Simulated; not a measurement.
The structure below was handed to an optimiser as a first guess. C2H7OSi (intended: SMILES C[SiH](C)[O]), positions of C1 and O4 exchanged.

```xyz
11

C     -0.2931     2.0100     0.9480
Si    -0.1433     0.9671    -0.1525
C      1.4481    -0.1804     0.0785
O     -1.3371    -0.5793     0.0561
H     -1.0307    -1.4121    -0.5580
H     -1.3627    -0.8558     1.0995
H     -2.3042    -0.2117    -0.2546
H     -0.1721     1.3176    -1.5745
H      1.3872    -0.7101     1.0175
H      2.2708     0.5195     0.0929
H      1.5371    -0.8647    -0.7530
```
Charge 0, spin multiplicity 2.

Level of theory: B3LYP (VWN5)/def2-TZVP, unrestricted as run.

After 44 energy evaluations the energy has fallen by 183.8 kcal/mol and it ends as a complex of C2H5Si + H2O (closest contact C1···H7 2.4 Å). Against the start: No longer counted as bonds: Si2–O4 (1.96 → 3.56 Å), O4–H6 (1.08 → 3.78 Å). Newly counted as bonds: C1–H6 (3.06 → 1.07 Å). The end point (C1): minimum of the loosely bound pieces.

Final geometry:
```xyz
11

C     -0.8810     1.2209     0.9703
Si     0.3820     1.1146    -0.1219
C      1.7197    -0.1825    -0.0838
O     -1.9728    -1.4907    -0.6784
H     -2.1717    -2.1336     0.0102
H     -1.6646     1.4597     1.6619
H     -1.8174    -0.6542    -0.2106
H      0.4302     2.0078    -1.2984
H      1.6700    -0.7587     0.8397
H      2.7059     0.2812    -0.1605
H      1.5999    -0.8645    -0.9286
```

Another start of this set ends 64.6 kcal/mol lower at this level (the intended structure, SMILES C[SiH](C)[O]; C1). At the end point <S²> = 0.76. Which piece holds the spin is not read from the run. Distances between the pieces and their soft modes are only loosely converged. Bonds are judged by distance (1.2 times the sum of covalent radii, 1.32 for bridging hydrogen, 1.5 where pieces are held stiffly; atoms across a flat four-ring of two O, N, S or halogen bridges, and doubly bridged s-block atoms, are not joined).
